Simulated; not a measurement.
Results of a calculation; reference values are marked as such.
Cf+, configuration [Rn] 5f7 7s1 7p3 (not the ground configuration).

Level of theory: Dirac Kohn-Sham, PBE, spin-unpolarised, spherical densities, finite nucleus; open shells fill j = l - 1/2 first; Fermi nuclear charge, rms radius 5.84 fm (estimated from 0.836 A^(1/3) + 0.57 fm) (a radial shooting solver on a logarithmic mesh with Libxc functionals).

Energy parts (eV):
total: -899990.97
kinetic: 1142408.31
electron-nucleus: -2357596.03
Hartree: 329830.23
exchange-correlation: -14633.48

Orbitals (lengths in bohr, moments of r in powers of bohr; r(max) is where P^2 peaks):
| orbital | occ. | eigenvalue (eV) | <r> | <r^4> | r(max) | <1/r> |
|---|---|---|---|---|---|---|
| 1s1/2 | 2 | -135137.1 | 0.01240 | 1.392e-07 | 0.007213 | 137.7 |
| 2s1/2 | 2 | -25889.78 | 0.05117 | 0.00001824 | 0.04398 | 35.37 |
| 2p1/2 | 2 | -25056.36 | 0.04100 | 0.00001018 | 0.03075 | 35.41 |
| 2p3/2 | 4 | -19790.82 | 0.05209 | 0.00002157 | 0.04050 | 24.53 |
| 3s1/2 | 2 | -6688.971 | 0.1336 | 0.0006475 | 0.1246 | 12.77 |
| 3p1/2 | 2 | -6300.294 | 0.1250 | 0.0005409 | 0.1148 | 12.70 |
| 3p3/2 | 4 | -5067.090 | 0.1448 | 0.0009325 | 0.1340 | 9.808 |
| 3d3/2 | 4 | -4451.817 | 0.1244 | 0.0005802 | 0.1025 | 9.712 |
| 3d5/2 | 6 | -4211.235 | 0.1301 | 0.0006750 | 0.1075 | 9.171 |
| 4s1/2 | 2 | -1788.257 | 0.2887 | 0.01272 | 0.2764 | 5.481 |
| 4p1/2 | 2 | -1608.002 | 0.2858 | 0.01271 | 0.2716 | 5.377 |
| 4p3/2 | 4 | -1276.284 | 0.3239 | 0.02064 | 0.3080 | 4.387 |
| 4d3/2 | 4 | -990.2592 | 0.3182 | 0.02085 | 0.2948 | 4.213 |
| 4d5/2 | 6 | -930.7135 | 0.3292 | 0.02373 | 0.3050 | 4.023 |
| 4f5/2 | 6 | -554.0082 | 0.3131 | 0.02271 | 0.2556 | 3.779 |
| 4f7/2 | 8 | -537.6846 | 0.3184 | 0.02415 | 0.2600 | 3.707 |
| 5s1/2 | 2 | -431.2196 | 0.5896 | 0.2110 | 0.5648 | 2.480 |
| 5p1/2 | 2 | -357.5403 | 0.6081 | 0.2448 | 0.5770 | 2.370 |
| 5p3/2 | 4 | -272.9348 | 0.6876 | 0.3997 | 0.6498 | 1.996 |
| 5d3/2 | 4 | -164.4294 | 0.7529 | 0.6163 | 0.6900 | 1.782 |
| 5d5/2 | 6 | -151.7164 | 0.7796 | 0.7094 | 0.7128 | 1.707 |
| 5f5/2 | 6 | -32.8119 | 1.048 | 3.144 | 0.8447 | 1.250 |
| 5f7/2 | 1 | -30.8862 | 1.072 | 3.475 | 0.8603 | 1.221 |
| 6s1/2 | 2 | -81.8138 | 1.262 | 4.452 | 1.171 | 1.070 |
| 6p1/2 | 2 | -58.7196 | 1.381 | 6.608 | 1.258 | 0.9665 |
| 6p3/2 | 4 | -43.2914 | 1.596 | 11.89 | 1.442 | 0.8128 |
| 7s1/2 | 1 | -15.4087 | 3.001 | 144.0 | 2.721 | 0.4234 |
| 7p1/2 | 2 | -10.3597 | 3.523 | 279.7 | 3.161 | 0.3571 |
| 7p3/2 | 1 | -8.3089 | 4.026 | 474.8 | 3.620 | 0.3100 |

The highest occupied level is 7p3/2 at -8.309 eV. Summed over all electrons, <r^2> = 98.77 bohr^2, which gives a Langevin (diamagnetic) susceptibility term of -78.2 x 10^-6 cm^3/mol. The electron density at the nucleus is 1.028e+07 e/bohr^3. The density falls to 0.001 e/bohr^3 at r = 5.32 bohr.

The run behind this took 0.28 s (wall time) on one thread (processor not recorded).
